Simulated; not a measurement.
## Energy profile

The step: CH₅ClSi ([CH3][SiH2][Cl]) + H₂O → SiH₃ClO ([OH][SiH2][Cl]) + CH₄; bonds formed: Si1–O7, C2–H6; bonds broken: Si1–C2, H6–O7 (atoms numbered as in the saddle structure below).

| atom | x (Å) | y (Å) | z (Å) |
| --- | --- | --- | --- |
| Si1 | -0.4491 | 0.4300 | -0.7496 |
| C2 | 0.3237 | -1.0047 | 0.6575 |
| H3 | -1.8879 | 0.6869 | -0.5763 |
| H4 | 0.4394 | 1.1772 | -1.6689 |
| Cl5 | -0.6754 | -1.2230 | -2.1052 |
| H6 | 0.3296 | 0.2798 | 0.8493 |
| O7 | -0.0013 | 1.5405 | 0.6712 |
| H8 | 0.6934 | -0.9517 | 1.6950 |
| H9 | 1.0935 | -1.4786 | 0.0547 |
| H10 | -0.5798 | -1.6110 | 0.6878 |
| H11 | 0.7138 | 2.1550 | 0.4846 |

Electronic energies by CCSD(T) at an estimated basis limit (MP2 extrapolated from triple and quadruple zeta, plus CCSD(T) − MP2 in triple zeta), on PBE0-D4/def2-TZVP structures; CH7ClOSi, closed shell; no counterpoise correction. Computed with an electronic-structure code (basis: def2-TZVPP and def2-QZVPP); correlated methods freeze the cores. Extrapolation: Hartree–Fock as exp(−7.88 √X), correlation as X^−2.97.

Problem. Give the profile in kcal/mol, counted from the separated reactants. (Judge from chemistry; the value comes from the calculation.)

Solution. By the calculation:
```tsv
point	kcal/mol
separated: CH5ClSi (linked as [CH3][SiH2][Cl]; Si1, C2, H3, H4, Cl5, H8, H9, H10; singlet) + H2O (H6, O7, H11; singlet)	0.00
start structure	-3.25
saddle	45.39
end structure	-24.79
```

T1 diagnostic: at most 0.011.

For scale, one of the runs: CCSD(T)/def2-TZVPP, 244 basis functions, launched by `dft run in.yaml --threads 4 --pin off --events-out ev --progress --plain --max-ram 9574MiB`. The run took 2.1 min on 4 CPU threads of an Intel Xeon (shared host), with 4.7 GiB of host memory at its peak.
